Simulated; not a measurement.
`NBNC=O` + `FBCF` → `O=CC(F)BF` + `NBN`  (formal exchange of groups at a C–N bond)

Gas-phase electronic energies from the program, PBE0-D4/def2-TZVP geometries. CCSD(T)/CBS is the MP2 limit (def2-TZVPP, def2-QZVPP) plus CCSD(T) − MP2 in def2-TZVPP, frozen cores. DFT in def2-TZVPP. One conformer a species, not always the lowest.

```json
{"level": "PBE-D4", "ΔE (kJ/mol)": "46.3", "difference from CCSD(T)/CBS": "7.0"}
{"level": "r2SCAN-D4", "ΔE (kJ/mol)": "46.3", "difference from CCSD(T)/CBS": "7.0"}
{"level": "PBE0-D4", "ΔE (kJ/mol)": "46.1", "difference from CCSD(T)/CBS": "6.8"}
{"level": "ωB97X-V", "ΔE (kJ/mol)": "42.5", "difference from CCSD(T)/CBS": "3.2"}
{"level": "ωB97M-V", "ΔE (kJ/mol)": "40.3", "difference from CCSD(T)/CBS": "1.0"}
{"level": "B2PLYP", "ΔE (kJ/mol)": "45.2", "difference from CCSD(T)/CBS": "5.9"}
{"level": "PBE", "ΔE (kJ/mol)": "46.8", "difference from CCSD(T)/CBS": "7.5"}
{"level": "r2SCAN", "ΔE (kJ/mol)": "46.3", "difference from CCSD(T)/CBS": "7.0"}
{"level": "PBE0", "ΔE (kJ/mol)": "46.4", "difference from CCSD(T)/CBS": "7.1"}
{"level": "HF/def2-TZVPP", "ΔE (kJ/mol)": "46.5", "difference from CCSD(T)/CBS": "7.2"}
{"level": "SCS-MP2/def2-TZVPP", "ΔE (kJ/mol)": "41.7", "difference from CCSD(T)/CBS": "2.4"}
{"level": "CCSD/def2-TZVPP", "ΔE (kJ/mol)": "39.9", "difference from CCSD(T)/CBS": "0.6"}
{"level": "MP2/def2-QZVPP", "ΔE (kJ/mol)": "41.9", "difference from CCSD(T)/CBS": "2.6"}
{"level": "SCS-MP2/def2-QZVPP", "ΔE (kJ/mol)": "41.2", "difference from CCSD(T)/CBS": "1.9"}
{"level": "HF/CBS(def2)", "ΔE (kJ/mol)": "46.7", "difference from CCSD(T)/CBS": "7.4"}
{"level": "CCSD/CBS(def2)", "ΔE (kJ/mol)": "39.0", "difference from CCSD(T)/CBS": "-0.3"}
{"level": "CCSD(T)/CBS", "ΔE (kJ/mol)": "39.3", "difference from CCSD(T)/CBS": "0"}
```

Largest T1 diagnostic among the species: 0.015.

In def2-TZVPP, CCSD(T) changes the Hartree–Fock value by −6.2 kJ/mol (the triples alone add +0.4 kJ/mol) and MP2 changes it by −4.1 kJ/mol.

CCSD(T)/CBS has its own doubt, a few kJ/mol and more with outer-core shells, so smaller differences from it don't rank the levels.

Wall-clock times of runs on species here (7 to 10 atoms): PBE-D4/def2-TZVPP single point (4 runs), 1.8 to 5.5 s each on 2 to 4 threads; r2SCAN-D4/def2-TZVPP single point (4 runs), 3.2 to 11 s each on 2 to 4 threads; B97M-V/def2-TZVPP single point (3 runs), 5 to 20 s each on 2 threads; wB97M-V/def2-TZVPP single point (4 runs), 7 to 24 s each on 2 to 4 threads; PBE0-D4/def2-TZVP relaxation (4 runs), 13 to 46 s each on 2 to 4 threads; CCSD(T)/def2-TZVPP single point (4 runs), 27 s to 4.7 min each on 2 to 4 threads. They ran on Arm Neoverse N1 or Arm Neoverse V1 (where recorded). Some hosts were shared, and the program was a development build.
